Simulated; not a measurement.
Reaction (ligand exchange at the Si–C bond): `C[SiH](F)Cl` + `BCS` → `BCS[SiH](F)Cl` + CH₄

Program: an electronic-structure code. Geometries: PBE0-D4/def2-TZVP. ΔE: electronic, gas phase. CBS: MP2 limit from def2 TZ/QZ plus the TZ coupled-cluster correction, frozen cores. This one scheme is used for every species. DFT in def2-TZVPP. B3LYP here is the variant with VWN-RPA as its local correlation; programs differ in this. HSE06 is defined as in plane-wave codes. Each species was taken in one conformer, which may not be the lowest. Close contacts that the SMILES don't draw, and that count in the energies: S···B 2.11 Å in `BCS[SiH](F)Cl`.

```
             level  ΔE (kcal/mol)  difference from CCSD(T)/CBS
          B3LYP-D4          -19.6                          0.9
          BHLYP-D4          -17.4                          3.1
          PBE-QIDH          -21.5                         -1.0
              PBE0          -20.8                         -0.3
             HSE06          -20.9                         -0.4
RPA@PBE/def2-TZVPP          -19.0                          1.5
    MP2/def2-TZVPP          -22.9                         -2.4
   CCSD/def2-TZVPP          -17.3                          3.2
      HF/CBS(def2)           -7.6                         12.9
     MP2/CBS(def2)          -23.5                         -3.0
       CCSD(T)/CBS          -20.5                            0
```

Largest T1 diagnostic among the species: 0.012.

From PBE to PBE0 (25 % exact exchange), in def2-TZVPP and without D4, ΔE moves by +1.7 kcal/mol. The D4 term adds −3.4 kcal/mol with B3LYP and −1.9 kcal/mol with PBE0; it sums over pairs of atoms, weighted by their polarisabilities, and B3LYP, whose exchange is more repulsive, gets the larger term. Leaving LDA and LC-ωPBE aside and taking each functional with its dispersion term where it has one, the values, not all of them listed here, spread over 7.7 kcal/mol, from revPBE-D4 to CAM-B3LYP-D4. LDA lies −3.8 kcal/mol from PBE without D4.

CCSD(T)/CBS has its own doubt, a few kJ/mol and more with outer-core shells, so smaller differences from it don't rank the levels.

Wall-clock times of runs on species here (5 to 11 atoms): revPBE-D4/def2-TZVPP single point (4 runs), 0.25 to 3.4 s each; PBE0-D4/def2-TZVPP single point (4 runs), 0.25 to 6 s each; LC-wPBE/def2-TZVPP single point (2 runs), 2 to 4.3 s each; CAM-B3LYP-D4/def2-TZVPP single point (4 runs), 0.35 to 7 s each; CCSD(T)/def2-TZVPP single point (4 runs), 0.55 s to 6.4 min each; PBE0-D4/def2-TZVP vibrational analysis (4 runs), 1.7 s to 4.2 min each. They ran on 2 to 4 threads of Arm Neoverse V1 (where recorded). Some hosts were shared, so the times are rough. The program was a development build.
